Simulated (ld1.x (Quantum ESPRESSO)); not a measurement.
# BP86 ultrasoft dataset for Ar (Z = 18), scalar-relativistic all-electron reference.

* Element: Ar (Z = 18)
* Generator: ld1.x (Quantum ESPRESSO) 7.5
* Type: ultrasoft
* Functional: BP86
* Relativity: scalar-relativistic
* Frozen core: [Ne]
* Valence charge: 8
* Reference configuration: 3s2 3p6
* Partial waves: 3s (bound): rcut 0.75, rcutus 0.95 bohr; 3s channel at -0.3 Ry: rcut 0.75, rcutus 0.95 bohr; 3p (bound): rcut 1.10, rcutus 1.40 bohr; 3p channel at -0.15 Ry: rcut 1.10, rcutus 1.40 bohr; 3d channel at 0.15 Ry: rcut 1.10, rcutus 1.55 bohr; 3d channel at 1.95 Ry: rcut 1.10, rcutus 1.55 bohr
* Local potential: all-electron potential smoothed inside 1.45 bohr (lloc = -1)
* Core correction: Bessel-smoothed model core, default radius (core density twice the valence density)
* Augmentation charge: PSQ, inside the norm-conserving radii

**Question.** Does the generator finish with these settings?

**Answer.** No. ld1.x (Quantum ESPRESSO) 7.5 stopped with "run_pseudo: Errors in PS-KS equation": the pseudo-atom solver did not find the valence states with the expected number of nodes, which is the usual sign of a ghost state. Before that it printed "Warning: n=1, l=0 expected 0 nodes, found 1".

Time and hardware: a run of the calculation behind this lasted 0.83 s of wall time on one thread (processor not recorded).
